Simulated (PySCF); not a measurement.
Isomers of C6H7O3 (doublet state), one GFN2-xTB conformer each. Single-point energies are computed at B3LYP/pcH-1 (PySCF, gas phase, no added dispersion term), electronic only. GFN2-xTB treats the open shell by occupation alone, and not every SCF solution was tested for stability.

Question: Rank them by B3LYP/pcH-1 energy, lowest first (kcal/mol).
A. `C=C1C[C@@H]2O[CH]O[C@H]1O2` [radical]
B. `[O:1]=[CH:2][O:3][C@@H:4]1[CH2:5][CH:6][C@H:7]2[O:8][C@@H:9]12` (doublet state) with O1–C2–O3–C4 0°, C2–O3–C4–C5 -127°, O3–C4–C5–C6 -104°, C4–C5–C6–C7 -15°, C5–C6–C7–O8 -51°, C6–C7–O8–C9 96°
C. `[O:1]=[C:2]1[CH:3][CH2:4][O:5][C:6]([CH2:7][OH:8])=[CH:9]1` (doublet state) with O5–C6–C7–O8 -168°, C6–C7–O8–H 58°
D. `[CH3:1][O:2][C@@H:3]1[CH:4][CH:5]=[CH:6][O:7][C:8]1=[O:9]` (doublet state) with C1–O2–C3–C4 -161°, O2–C3–C4–C5 -101°, C3–C4–C5–C6 -6°, C5–C6–O7–C8 2°, C6–O7–C8–O9 -172°

Answer: D (0.0), C (4.5), B (19.4), A (24.0).

Neighbours under 5.0 kcal/mol apart (CO[C@@H]1[CH]C=COC1=O and O=C1[CH]COC(CO)=C1; O=CO[C@@H]1C[CH][C@H]2O[C@H]21 and C=C1C[C@@H]2O[CH]O[C@H]1O2) can change places with a better method, another conformer or zero-point energy. GFN2-xTB itself gives, in the same order: 0.0, 11.7, 12.7, 4.2. Both levels put the same isomer lowest; measured from each level's own lowest isomer, the values differ by up to 19.8 kcal/mol (C=C1C[C@@H]2O[CH]O[C@H]1O2: 4.2 against 24.0).

Run times: 4 timed runs behind this (inputs of 16 atoms) took 70 s to 1.7 min of wall time each, on one thread of Arm Neoverse V1 or Arm Neoverse V2. The hosts were shared with other jobs, which can slow a run.
